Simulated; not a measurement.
Results of a calculation; reference values are marked as such.
Correlation energies from several functionals, in hartree. Species: Cd [Kr] 4d10 5s2; At2+ [Hg] 6p3; Ra [Rn] 7s2. Code: a radial shooting solver on a logarithmic mesh with Libxc functionals. Model: non-relativistic Kohn-Sham, PBE, spin-polarised, spherical densities, point nucleus. Every spin shell is full or empty, so the densities are truly spherical. Functionals are evaluated on that one density, not self-consistently.

[
 {"functional": "PW92", "Cd": "-4.5509", "At2+": "-8.7635", "Ra": "-9.1827"},
 {"functional": "Chachiyo", "Cd": "-4.4898", "At2+": "-8.6691", "Ra": "-9.0854"},
 {"functional": "PBE", "Cd": "-2.5342", "At2+": "-5.1650", "Ra": "-5.4274"},
 {"functional": "PBEsol", "Cd": "-2.8705", "At2+": "-5.7780", "Ra": "-6.0715"},
 {"functional": "LYP", "Cd": "-2.4248", "At2+": "-4.5296", "Ra": "-4.7557"},
 {"functional": "PW91", "Cd": "-2.7373", "At2+": "-5.5425", "Ra": "-5.8198"},
 {"functional": "AM05", "Cd": "-4.2352", "At2+": "-8.2699", "Ra": "-8.6623"},
 {"functional": "OP (B88)", "Cd": "-2.3502", "At2+": "-4.4407", "Ra": "-4.6606"},
 {"functional": "revTPSS", "Cd": "-2.5696", "At2+": "-5.2024", "Ra": "-5.4736"},
 {"functional": "SCAN", "Cd": "-2.5396", "At2+": "-5.1921", "Ra": "-5.4679"},
 {"functional": "r2SCAN", "Cd": "-2.5549", "At2+": "-5.2107", "Ra": "-5.4885"},
 {"functional": "Tao-Mo", "Cd": "-2.4472", "At2+": "-5.0513", "Ra": "-5.3085"}
]

Cost: 3 timed runs behind this needed 0.52 to 0.68 s of wall time each, on one thread (processor not recorded).
